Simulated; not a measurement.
Question: Species: Lv. Configuration: [Rn] 5f14 6d10 7s2 7p4 (a chosen configuration; the ground configuration is not known). All-electron calculation, scalar-relativistic Kohn-Sham, PBE, spin-polarised, spherical densities, finite nucleus; open shells are filled with parallel spins first (spin-orbit coupling, left out, can overturn this in heavy ions); Fermi nuclear charge, rms radius 6.12 fm (estimated from 0.836 A^(1/3) + 0.57 fm). Program: a radial shooting solver on a logarithmic mesh with Libxc functionals. Some entries of the table are withheld. Estimate them.

orbital  occ.  eigenvalue (eV)  <r> (bohr)  <r^2> (bohr^2)
1s up       1        -211997.0    0.009133       0.0001233
1s down     1        -211996.9    0.009133       0.0001233
2s up       1        -43963.45     0.03842        0.001784
2s down     1        -43963.44     0.03842        0.001784
2p up       3        -32115.59     0.03966        0.001944
2p down     3        -32115.58     0.03966        0.001944
3s up       1        -11894.84      0.1009         0.01171
3s down     1        -11894.83      0.1009         0.01171
3p up       3        -8750.846      0.1118         0.01456
3p down     3        -8750.835      0.1118         0.01456
3d up       5        -6985.574      0.1037         0.01255
3d down     5        -6985.565      0.1037         0.01255
4s up       1        -3467.784      0.2150         0.05225
4s down     1        -3467.771      0.2150         0.05225
4p up       3        -2452.390      0.2447         0.06798
4p down     3        -2452.376      0.2447         0.06798
4d up       5        -1782.015      0.2530         0.07352
4d down     5        -1782.001      0.2530         0.07352
4f up       7        -1178.858      0.2392         0.06583
4f down     7        -1178.844      0.2392         0.06582
5s up       1        -938.7224      0.4216          0.1988
5s down     1        -938.6961      0.4216          0.1988
5p up       3        -597.6608      0.4928          0.2723
5p down     3        -597.6372      0.4928          0.2723
5d up       5        -349.9403      0.5529          0.3458
5d down     5        -349.9105      0.5529          0.3458
6s up       1        -190.9283      0.8412          0.7872
6s down     1        -190.8597      0.8412          0.7873
5f up       7        -125.8007      0.6399          0.4729
5f down     7        -125.7596      0.6399          0.4729
6p up       3         -94.3384       1.050           1.231
6p down     3         -94.2796       1.050           1.230
6d up       5         -26.4338       1.410           2.264
6d down     5         -26.2054       1.400           2.230
7s up       1         -21.7532       1.965           4.330
7s down     1         -21.0188       1.947           4.249
7p up       3          -5.6509         (1)           10.44
7p down     1          -4.5548         (2)           10.93

Answer: 
(1) 7p up <r> (bohr): 3.020
(2) 7p down <r> (bohr): 3.076

Cost: the calculation behind this took 0.38 s of wall time on one thread of Arm Neoverse V2. The host was shared, so the time is rough.
